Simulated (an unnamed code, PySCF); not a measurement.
Atom: Si (charge 0, triplet).

Property: ionisation energy (to the doublet state of charge +1; each state is the SCF solution reached for its spin), in eV. Frozen core in correlated methods unless marked; unrestricted references for open shells; no spin-orbit coupling. No relativistic terms. Basis-set limits of correlation are two-point, X^-3; Hartree-Fock from the larger set.

```json
[
 {"level": "HF/aug-cc-pVDZ", "program": "unnamed code", "ionisation energy (eV)": "7.65", "minus last row": "-0.50"},
 {"level": "wB97X-V/def2-TZVPD", "program": "unnamed code", "ionisation energy (eV)": "8.03", "minus last row": "-0.12"},
 {"level": "MP2/aug-cc-pV(Q+d)Z", "program": "unnamed code", "ionisation energy (eV)": "8.08", "minus last row": "-0.07"},
 {"level": "MP2/aug-cc-pVQZ", "program": "unnamed code", "ionisation energy (eV)": "8.08", "minus last row": "-0.07"},
 {"level": "MP2/CBS(aug-cc-pV(T+d)Z,aug-cc-pV(Q+d)Z)", "program": "unnamed code", "ionisation energy (eV)": "8.10", "minus last row": "-0.05"},
 {"level": "SCS-MP2/aug-cc-pVTZ", "program": "unnamed code", "ionisation energy (eV)": "7.96", "minus last row": "-0.19"},
 {"level": "SCS-MP2/def2-TZVPPD", "program": "unnamed code", "ionisation energy (eV)": "7.96", "minus last row": "-0.19"},
 {"level": "CCSD/def2-SVPD", "program": "unnamed code", "ionisation energy (eV)": "7.98", "minus last row": "-0.17"},
 {"level": "CCSD(T)/aug-cc-pV(D+d)Z", "program": "unnamed code", "ionisation energy (eV)": "8.01", "minus last row": "-0.14"},
 {"level": "CCSD(T)/CBS(aug-cc-pV(T+d)Z,aug-cc-pV(Q+d)Z)", "program": "unnamed code", "ionisation energy (eV)": "8.15", "minus last row": "0.00"}
]
```

For comparison, minus the highest occupied orbital energy (PySCF): 6.24 eV at M06-2X/def2-TZVPD, 6.70 eV at CAM-B3LYP/def2-TZVPD, 8.19 eV at HF/def2-TZVPD.

The unnamed code is an electronic-structure program.
